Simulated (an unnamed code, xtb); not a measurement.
**Isomers of CH3AlF2O2 in order of energy**

8 gas-phase structures of CH3AlF2O2, found in a search over its isomers (lower ones may exist). Each was relaxed with GFN2-xTB; where two conformers were screened, the lower at r2SCAN-D4/def2-SVP is listed:

A. `F[C@H]1[O][Al@H-]([F])[OH+]1`, a singlet
B. a singlet given by its coordinates
C. `O[C@H](F)[O][AlH][F]`, a singlet
D. `[F][Al-]1([F])[O]C[OH+]1`, a singlet
E. `F[C@@H]1[O][Al@H-]([F])[OH+]1`, a singlet
F. a singlet given by its coordinates
G. `[OH][Al]([F])[O]CF`, a singlet
H. `O=C[OH+][AlH-]([F])[F]`, a singlet

B (Å):

```yaml
atoms:
  - { symbol: C, position_ang: [-0.6993, 0.6973, -0.4965] }
  - { symbol: Al, position_ang: [0.8317, 1.8571, 1.6185] }
  - { symbol: F, position_ang: [1.9492, 0.7354, 2.0832] }
  - { symbol: F, position_ang: [1.2421, 2.7960, 0.3105] }
  - { symbol: O, position_ang: [-0.3570, 0.6696, 0.6548] }
  - { symbol: O, position_ang: [-0.2501, 2.5164, 2.6607] }
  - { symbol: H, position_ang: [-0.3221, 1.4465, -1.2018] }
  - { symbol: H, position_ang: [-1.4124, -0.0469, -0.8817] }
  - { symbol: H, position_ang: [-0.6596, 2.8023, 3.4594] }
```

Close contacts (Å): C1–O5 1.20, Al2–F3 1.65, Al2–F4 1.66, Al2–O5 1.94, Al2–O6 1.64, C1–H7 1.10, C1–H8 1.10, O6–H9 0.94.

F (Å):

```yaml
atoms:
  - { symbol: C, position_ang: [-1.7621, -1.6825, 0.7551] }
  - { symbol: Al, position_ang: [0.6657, -1.0930, -0.6958] }
  - { symbol: F, position_ang: [-0.5121, -0.8966, -1.8940] }
  - { symbol: F, position_ang: [1.3576, -2.5989, -0.7004] }
  - { symbol: O, position_ang: [-2.5080, -1.8588, -0.2690] }
  - { symbol: O, position_ang: [-0.5870, -1.3642, 0.7405] }
  - { symbol: H, position_ang: [-2.0070, -1.6886, -1.1052] }
  - { symbol: H, position_ang: [-2.2920, -1.8426, 1.7072] }
  - { symbol: H, position_ang: [1.4409, 0.1211, -0.2893] }
```

Close contacts (Å): C1–O5 1.28, C1–O6 1.22, Al2–F3 1.69, Al2–F4 1.66, Al2–O6 1.92, C1–H8 1.10, Al2–H9 1.50, O5–H7 0.99.

**Question.** Which do you expect lowest at r2SCAN-D4/def2-SVP, and how would the others follow?

**Answer.** Calculated order at r2SCAN-D4/def2-SVP: D (0.000), B (0.180), F (0.290), G (1.027), H (1.380), A (1.870), E (1.878), C (2.302) eV. Less than 1 kcal/mol parts A and E, so the order within that pair means little.

Energies above the lowest of each column, in eV; the last columns are at PBE0-D3(BJ)/def2-SVP geometries and were run for some of them only (a dash: not run or not comparable):

```tsv
structure	GFN2-xTB	HF/STO-3G	r2SCAN-D4/def2-SVP	PBE0-D3(BJ)/def2-SVP	CCSD(T)/def2-SVP + ΔMP2/def2-TZVPP
D	0.000	0.000	0.000	0.000	0.034
B	0.352	2.293	0.180	0.230	0.000
F	0.028	1.765	0.290	0.227	0.633
G	0.710	1.660	1.027	–	–
H	0.964	2.510	1.380	–	–
A	1.262	1.115	1.870	–	–
E	1.284	1.145	1.878	–	–
C	1.250	2.374	2.302	–	–
```

CCSD(T)/def2-SVP + ΔMP2/def2-TZVPP has B and D within 1 kcal/mol of each other at the bottom, and every level picks one of them. CCSD(T)/def2-SVP + ΔMP2/def2-TZVPP orders those it was run on as B (0.000), D (0.034), F (0.633) eV. Less than 1 kcal/mol parts B and D, so the order within that pair means little. Some further structures that were screened fall inside this span and aren't listed. Flexible structures stand in one conformer each, not always the lowest. Frequencies (PBE0-D3(BJ)/def2-SVP) were run for B, D, F alone. The ΔMP2 step shifts differences by up to 0.365 eV, which makes them less sure. ΔMP2 is the change of the MP2 energy from the smaller to the larger basis.

Over these structures GFN2-xTB departs from r2SCAN-D4/def2-SVP by 0.283 eV on average once a common shift is removed. The r2SCAN-D4/def2-SVP energy: about 1.6 s on a shared host (unnamed code, xtb 6.7.1).

Hardware for the timed runs behind this: 2 threads of Arm Neoverse V2. The machines were shared with other jobs. The unnamed code was a development build.
